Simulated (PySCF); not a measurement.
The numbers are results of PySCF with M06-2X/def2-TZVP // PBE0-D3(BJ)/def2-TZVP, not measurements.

```python
import json, numpy as np
from pyscf import gto, dft
from fastk import lowrank_exchange
atoms = """
Al     0.000008     0.000002     0.000069
H     -1.351756    -0.824902     0.083727
H     -0.037221     1.585358     0.001160
H      1.388969    -0.760458    -0.084956
"""
def scf(charge, spin, dm0=None):
    mol = gto.M(atom=atoms, basis='def2-tzvp', ecp={}, charge=charge, spin=spin, verbose=4, max_memory=3780)
    mf = dft.KS(mol, xc='m062x').density_fit(auxbasis="def2-universal-jkfit")
    mf.grids.level = 4
    mf.conv_tol = 1e-8
    mf.max_cycle = 60
    mf.kernel(dm0)
    if not mf.converged:
        mf = mf.newton().run(mf.mo_coeff, mf.mo_occ).undo_soscf()
    return mf
mf = scf(0, 0)
lowrank_exchange(mf)  # same exchange matrices as the stock routine, built faster for response steps
e, occ = np.ravel(mf.mo_energy), np.ravel(mf.mo_occ)
ev = 27.211386245988
occupied, empty = np.sort(e[occ > 0]) * ev, np.sort(e[occ == 0]) * ev
print("highest occupied levels (eV):", np.round(occupied[-6:], 3))
print("lowest empty levels (eV):", np.round(empty[:6], 3))
res = dict(converged=bool(mf.converged), energy=mf.e_tot, dispersion=float(mf.get_dispersion()) if mf.do_disp() else 0.0, nlc=bool(mf.do_nlc()), nao=mf.mol.nao, cycles=mf.cycles,
           occupied=occupied[-8:].tolist(), empty=empty[:8].tolist(), dipole=mf.dip_moment().tolist(), s2=float(mf.spin_square()[0]),
           mulliken=mf.mulliken_pop(verbose=3)[1].tolist(), meta_lowdin=mf.mulliken_meta(verbose=3)[1].tolist())
mf.grids = dft.gen_grid.Grids(mf.mol).set(level=2).build()  # coarser grid for the response steps
json.dump(res, open("result.json", "w"))
```

Output (fastk is a local helper that only speeds up exchange builds; the second block of atomic charges is the meta-Löwdin one):

```
nuclear repulsion = 13.5922406982091
number of shells = 25
number of NR pGTOs = 87
number of NR cGTOs = 55
basis = def2-tzvp
ecp = {}

******** <class 'pyscf.df.df_jk.DFRKS'> ********
method = DFRKS
initial guess = minao
damping factor = 0
level_shift factor = 0
DIIS = <class 'pyscf.scf.diis.CDIIS'>
diis_start_cycle = 1
diis_space = 8
diis_damp = 0
SCF conv_tol = 1e-08
SCF conv_tol_grad = None
SCF max_cycles = 60
direct_scf = False
XC library pyscf.dft.libxc version 7.1.2
    S. Lehtola, C. Steigemann, M. J. T. Oliveira, and M. A. L. Marques,  SoftwareX 7, 1–5 (2018)
XC functionals = m062x
    Y. Zhao and D. G. Truhlar,  Theor. Chem. Acc. 120, 215 (2008)
    Y. Zhao and D. G. Truhlar,  Theor. Chem. Acc. 120, 215 (2008)
radial grids:
    Treutler-Ahlrichs [JCP 102, 346 (1995); DOI:10.1063/1.469408] (M4) radial grids

becke partition: Becke, JCP 88, 2547 (1988); DOI:10.1063/1.454033
grids dens level: 4
symmetrized grids: False
small_rho_cutoff = 0
Initial guess from minao.
tot grids = 75816
******** <class 'pyscf.df.df.DF'> ********
auxbasis = def2-universal-jkfit
init E= -243.878974978918
  HOMO = -0.33345170018841  LUMO = -0.0676808132378017  gap/eV = 7.23199
cycle= 1 E= -244.164232049816  delta_E= -0.285  |g|= 0.122  |ddm|= 1.27
  HOMO = -0.356834246552208  LUMO = -0.0499815748690917  gap/eV = 8.34989
cycle= 2 E= -244.1689982291  delta_E= -0.00477  |g|= 0.0454  |ddm|= 0.177
  HOMO = -0.35623828415961  LUMO = -0.0436589150102211  gap/eV = 8.50572
cycle= 3 E= -244.169298558677  delta_E= -0.0003  |g|= 0.0101  |ddm|= 0.046
  HOMO = -0.357031548176845  LUMO = -0.043720215281537  gap/eV = 8.52564
cycle= 4 E= -244.169318606976  delta_E= -2e-05  |g|= 0.00148  |ddm|= 0.0118
  HOMO = -0.3570456827798  LUMO = -0.044074887782136  gap/eV = 8.51637
cycle= 5 E= -244.169319415619  delta_E= -8.09e-07  |g|= 0.000187  |ddm|= 0.00193
  HOMO = -0.356995594461375  LUMO = -0.0440262332418477  gap/eV = 8.51633
cycle= 6 E= -244.169319430076  delta_E= -1.45e-08  |g|= 2.31e-05  |ddm|= 0.000275
  HOMO = -0.357005972212226  LUMO = -0.0440324450269944  gap/eV = 8.51644
cycle= 7 E= -244.169319430361  delta_E= -2.85e-10  |g|= 3.71e-06  |ddm|= 3.77e-05
  HOMO = -0.357004726816613  LUMO = -0.0440317229776213  gap/eV = 8.51643
Extra cycle  E= -244.169319430375  delta_E= -1.39e-11  |g|= 1.02e-06  |ddm|= 4.78e-06
converged SCF energy = -244.169319430375
highest occupied levels (eV): [-78.474 -78.314 -78.314 -13.144  -9.715  -9.715]
lowest empty levels (eV): [-1.198  1.756  2.106  2.106  3.981  4.84 ]
Dipole moment(X, Y, Z, Debye):  0.00004,  0.00002,  0.00042
 ** Mulliken atomic charges  **
charge of    0Al =      0.33690
charge of    1H =     -0.11230
charge of    2H =     -0.11230
charge of    3H =     -0.11230
 ** Mulliken atomic charges  **
charge of    0Al =      0.43346
charge of    1H =     -0.14449
charge of    2H =     -0.14449
charge of    3H =     -0.14449
tot grids = 28008
```

Cost: around 4 core-seconds (rough).
